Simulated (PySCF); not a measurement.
Species: C3H11GaOSi.
SMILES: `C[Si](C)(C)[O][GaH2]`

A PySCF run (density fitting, gas phase, GFN2-xTB geometry) gave HOMO -6.34 eV, LUMO -1.87 eV, dipole 0.19 D.

Question: Which of these levels was it?
A. PBE0/pcSseg-1
B. PBE0/3-21G
C. KT3/pcseg-1
D. PBE0/def2-SVPD

Answer: C. It is KT3/pcseg-1. All candidates on this geometry:

| level and settings | kind | basis functions | SCF cycles | E (Eh) | HOMO (eV) | LUMO (eV) | dipole (D) |
| --- | --- | --- | --- | --- | --- | --- | --- |
| KT3/pcseg-1, energy threshold 1e-06 Eh, start guess huckel | GGA | 156 | 13 | -2423.1827 | -6.34 | -1.87 | 0.19 |
| PBE0/3-21G | global hybrid | 93 | 11 | -2397.9755 | -7.13 | -0.82 | 0.44 |
| PBE0/def2-SVPD | global hybrid | 233 | 12 | -2409.5245 | -7.56 | -1.11 | 0.13 |
| PBE0/pcSseg-1 | global hybrid | 188 | 12 | -2409.7597 | -7.59 | -1.09 | 0.20 |

The nearest other candidate, by the summed differences of HOMO and LUMO, is PBE0/3-21G: its HOMO differs by -0.79 eV and its LUMO by +1.05 eV. Cycle counts include a coarse-grid stage where the run had one. KT3 was designed for NMR shieldings or shifts; total energies of different functionals aren't comparable.

Wall-clock times with 17 atoms in the input: PBE0/3-21G NMR shielding, 17 s; KT3/pcseg-1 indirect spin-spin coupling, 32 s; PBE0/pcSseg-1 NMR shielding, 34 s; TDDFT PBE0/def2-SVPD, 53 s. They ran on one thread of Intel Xeon Platinum 8488C (where recorded). This isn't a like-for-like benchmark. Some hosts were shared with other jobs.
